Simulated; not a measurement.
Results of a calculation; reference values are marked as such.
Ionisation ladder of astatine, from At XXIII to At XLIV. Each ion is in the ground configuration listed by NIST, and IE = E(next ion) - E(this ion). Code: a radial shooting solver on a logarithmic mesh with Libxc functionals. Model: scalar-relativistic Kohn-Sham, PBE, spin-polarised, spherical densities, finite nucleus; open shells are filled with parallel spins first (spin-orbit coupling, left out, can overturn this in heavy ions); Fermi nuclear charge, rms radius 5.5391 fm.

species              configuration  E (hartree)  IE, Delta-SCF (eV)  <r> HOMO (bohr)  IE, NIST (eV)    kind  error (eV)
At XXIII    [Kr] 4d10 4f14 5s2 5p1  -22671.5112              590.97            0.785            630  theory       -39.0
At XXIV         [Kr] 4d10 4f14 5s2  -22649.7934              704.16            0.719            720  theory       -15.8
At XXV          [Kr] 4d10 4f14 5s1  -22623.9158              737.09            0.714            750  theory       -12.9
At XXVI             [Kr] 4d10 4f14  -22596.8284              843.54            0.397            790  theory       +53.5
At XXVII            [Kr] 4d10 4f13  -22565.8287              896.17            0.391            860  theory       +36.2
At XXVIII           [Kr] 4d10 4f12  -22532.8952              949.87            0.386            920  theory       +29.9
At XXIX             [Kr] 4d10 4f11  -22497.9880              1004.6            0.381            990  theory       +14.6
At XXX              [Kr] 4d10 4f10  -22461.0685              1060.4            0.377           1050  theory       +10.4
At XXXI              [Kr] 4d10 4f9  -22422.0990              1117.2            0.372           1120  theory        -2.8
At XXXII             [Kr] 4d10 4f8  -22381.0429              1174.9            0.368           1180  theory        -5.1
At XXXIII            [Kr] 4d10 4f7  -22337.8646              1248.3            0.362           1250  theory        -1.7
At XXXIV             [Kr] 4d10 4f6  -22291.9912              1309.0            0.358           1320  theory       -11.0
At XXXV              [Kr] 4d10 4f5  -22243.8868              1370.7            0.354           1380  theory        -9.3
At XXXVI             [Kr] 4d10 4f4  -22193.5154              1433.3            0.350           1450  theory       -16.7
At XXXVII            [Kr] 4d10 4f3  -22140.8412              1496.9            0.346           1510  theory       -13.1
At XXXVIII           [Kr] 4d10 4f2  -22085.8298              1561.5            0.342           1590  theory       -28.5
At XXXIX             [Kr] 4d10 4f1  -22028.4474              1626.9            0.339           1650  theory       -23.1
At XL                    [Kr] 4d10  -21968.6612              1963.8            0.359           1948  theory       +15.8
At XLI                    [Kr] 4d9  -21896.4924              2025.9            0.357           2007  theory       +18.9
At XLII                   [Kr] 4d8  -21822.0417              2088.4            0.354           2071  theory       +17.4
At XLIII                  [Kr] 4d7  -21745.2952              2151.2            0.352           2139  theory       +12.2
At XLIV                   [Kr] 4d6  -21666.2407              2214.2            0.350           2203  theory       +11.2

Reference values: NIST Atomic Spectra Database (exp. = measured, semi-emp. = semi-empirical, theory = theoretical value adopted there). The ionisation energy per charge of the ion left behind rises most, in proportion, at At XL ([Kr] 4d10), from 41.714 to 49.095 eV. Open shells are spherical and high-spin; term and fine-structure splittings are not resolved. Spin-orbit splitting is averaged out at the scalar-relativistic level.

Timing: 23 timed runs behind this took 0.24 to 0.33 s of wall time each (median 0.27 s), on one thread (processor not recorded).
